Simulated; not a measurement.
Exchange energies: the exact (Fock) value of the Kohn-Sham orbitals and density-functional approximations, in hartree. Species: Tc+ [Kr] 4d5 5s1; Ag [Kr] 4d10 5s1; Ge4+ [Ar] 3d10; Hg [Hg]; Xe44+ [Ne]. Method: non-relativistic Kohn-Sham, exchange-only LDA, spin-polarised, spherical densities, point nucleus; computed with a radial shooting solver on a logarithmic mesh with Libxc functionals. Every spin shell is full or empty, so the densities are truly spherical. Functionals are evaluated on that one density, not self-consistently.

[
 {"functional": "exact", "Tc+": "-124.064", "Ag": "-143.705", "Ge4+": "-76.2220", "Hg": "-344.861", "Xe44+": "-89.1403"},
 {"functional": "LDA", "Tc+": "-117.69", "Ag": "-136.65", "Ge4+": "-71.818", "Hg": "-331.88", "Xe44+": "-81.904"},
 {"functional": "PBE", "Tc+": "-123.56", "Ag": "-143.18", "Ge4+": "-75.958", "Hg": "-343.80", "Xe44+": "-88.211"},
 {"functional": "PBEsol", "Tc+": "-121.13", "Ag": "-140.47", "Ge4+": "-74.270", "Hg": "-338.79", "Xe44+": "-85.764"},
 {"functional": "PW91", "Tc+": "-124.09", "Ag": "-143.78", "Ge4+": "-76.288", "Hg": "-345.14", "Xe44+": "-88.587"},
 {"functional": "OPTX", "Tc+": "-125.41", "Ag": "-145.46", "Ge4+": "-76.913", "Hg": "-351.51", "Xe44+": "-89.150"},
 {"functional": "AM05", "Tc+": "-118.16", "Ag": "-137.15", "Ge4+": "-72.231", "Hg": "-332.55", "Xe44+": "-82.887"},
 {"functional": "SOGGA", "Tc+": "-121.11", "Ag": "-140.45", "Ge4+": "-74.253", "Hg": "-338.76", "Xe44+": "-85.706"},
 {"functional": "EV93", "Tc+": "-123.85", "Ag": "-143.41", "Ge4+": "-76.413", "Hg": "-343.20", "Xe44+": "-89.707"},
 {"functional": "APBE", "Tc+": "-124.53", "Ag": "-144.26", "Ge4+": "-76.624", "Hg": "-345.83", "Xe44+": "-89.152"},
 {"functional": "TPSS", "Tc+": "-123.82", "Ag": "-143.41", "Ge4+": "-76.255", "Hg": "-343.49", "Xe44+": "-88.964"},
 {"functional": "Tao-Mo", "Tc+": "-123.15", "Ag": "-142.64", "Ge4+": "-75.800", "Hg": "-342.09", "Xe44+": "-88.492"}
]

Cost: 5 timed runs behind this took 0.12 to 0.42 s of wall time each (median 0.29 s), on one thread (processor not recorded).
